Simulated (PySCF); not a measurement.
NMR parameters of Zr(C5H4B(OH)2)Cl3

Zr(C5H4B(OH)2)Cl3, C5H6BCl3O2Zr, point group C1.

Bonds: Zr1-C2, Zr1-C6, Zr1-C7, Zr1-C8, Zr1-C9, Zr1-Cl16, Zr1-Cl17, Zr1-Cl18, C2-B3, C2-C6, C2-C9, B3-O4, B3-O5, C6-C7, C7-C8, C8-C9. O4 carries H10; O5 carries H11; C6 carries H12; C7 carries H13; C8 carries H14; C9 carries H15.

GIAO calculations in PySCF on the PBE0-D3(BJ)/def2-SVP structure: isolated species, scalar relativity only through the core potential, equivalent atoms averaged; basis pcSseg-1 (def2-TZVP on Zr).

(1) Give the isotropic shieldings (ppm) with KT2, PBE0.

(2) And the chemical shifts, against references computed in the same way?

(3) Which part of the shielding of Cl16/Cl17/Cl18 depends on the functional?

Results:

(1) 
| atoms | environment | KT2 | PBE0 |
| --- | --- | --- | --- |
| Cl16/Cl17/Cl18 | chlorine bonded to Zr | 442 | 482 |
| O4/O5 | oxygen bonded to B, H | 208.3 | 215.2 |
| C6/C9 | carbon bonded to 2 C, Zr, H | 64.6 | 55.4 |
| C2 | carbon bonded to 2 C, B, Zr | 67.7 | 59.2 |
| C7/C8 | carbon bonded to 2 C, Zr, H | 68.0 | 59.7 |
| B3 | boron bonded to C, 2 O | 78.8 | 76.4 |
| H12/H15 | hydrogen on a carbon bonded to 2 C, Zr | 24.18 | 24.04 |
| H13/H14 | hydrogen on a carbon bonded to 2 C, Zr | 24.66 | 24.56 |
| H10/H11 | hydrogen on an oxygen bonded to B | 27.91 | 27.84 |
| HOMO–LUMO gap (eV) | – | 3.81 | 5.74 |

(2) 
```tsv
atoms	nucleus, reference	KT2	PBE0
Cl16/Cl17/Cl18	³⁵Cl, HCl	501	461
O4/O5	¹⁷O, H2O	122.3	119.4
C6/C9	¹³C, TMS	118.6	129.0
C2	¹³C, TMS	115.6	125.2
C7/C8	¹³C, TMS	115.2	124.8
B3	¹¹B, BF3·OEt2	21.0	24.3
H12/H15	¹H, TMS	7.00	7.22
H13/H14	¹H, TMS	6.52	6.70
H10/H11	¹H, TMS	3.27	3.43
```

(3) Diamagnetic: KT2 1152, PBE0 1150 ppm; paramagnetic: KT2 -709, PBE0 -668 ppm. The diamagnetic part, set mainly by inner electrons, hardly moves; the paramagnetic part goes with low-lying magnetically allowed excitations and carries the spread.

Zr is described by an effective core potential, so it has no shielding of its own here; spin–orbit effects on the atoms bonded to it, which can be large, are absent, and the values of these neighbours are rough. Experimental scales use liquid or dissolved standards, which lie at an offset from isolated H2O (liquid H2O: subtract about 36 ppm).

Wall-clock times with 18 atoms in the input: PBE0/pcSseg-1 Zr:def2-TZVP NMR shielding, 1.9 min; KT2/pcSseg-1 Zr:def2-TZVP NMR shielding, 2.2 min. They ran on one thread of Arm Neoverse V1. This isn't a like-for-like benchmark. The hosts were shared, so the times are rough.
